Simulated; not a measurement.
Start from `C[Si](C)(F)F` and change one atom or group to get `C[Si](F)(F)[SnH3]`.

PBE0-D4/def2-TZVP geometries, multiplicity 1.

Elements past krypton have def2 core potentials.

```
                                          property  `C[Si](C)(F)F`
             HOMO–LUMO gap (B3LYP/def2-TZVPP) / eV            9.36
                 HOMO energy (PBE/def2-TZVPP) / eV           -7.54
size of the dipole moment (ωB97M-V/def2-TZVPP) / D            2.29
             HOMO energy (ωB97M-V/def2-TZVPP) / eV          -11.23
           HOMO–LUMO gap (ωB97M-V/def2-TZVPP) / eV           13.57
               LUMO energy (B3LYP/def2-TZVPP) / eV            0.59
```

Task: Give the same properties after the change, and the shifts. (Best estimate.)

Result: Computed: 
```
                                          property  `C[Si](F)(F)[SnH3]`  shift
             HOMO–LUMO gap (B3LYP/def2-TZVPP) / eV                 7.45  -1.91
                 HOMO energy (PBE/def2-TZVPP) / eV                -6.79   0.75
size of the dipole moment (ωB97M-V/def2-TZVPP) / D                 1.91  -0.38
             HOMO energy (ωB97M-V/def2-TZVPP) / eV                -9.97   1.26
           HOMO–LUMO gap (ωB97M-V/def2-TZVPP) / eV                11.47  -2.10
               LUMO energy (B3LYP/def2-TZVPP) / eV                -0.31  -0.90
```

With PBE0 the HOMO rises by 1.03 eV and the LUMO falls by 1.06 eV, so the gap narrows by about 2.09 eV. PBE moves the HOMO by 0.75 eV and ωB97M-V by 1.26 eV. Dipoles are sizes alone; their direction can turn.

B3LYP here is the variant with VWN-RPA as its local correlation; programs differ in this.

Positive LUMOs are unbound, so they and the gaps depend on the basis.

Wall-clock times of runs on species here (11 atoms): PBE0-D4/def2-TZVPP single point (2 runs), 2.6 to 5.5 s each on 2 to 4 threads; B97M-V/def2-TZVPP single point, 8 s on 4 threads; PBE0-D4/def2-TZVP relaxation (2 runs), 13 to 18 s each on 2 to 4 threads, plus one NVIDIA H100 GPU for one of the runs; PBE0-D4/def2-TZVP vibrational analysis, 2 min on 4 threads. They ran on AMD EPYC 7R13 or Arm Neoverse V2. The hosts and some GPUs were shared with other jobs. The program was a development build.
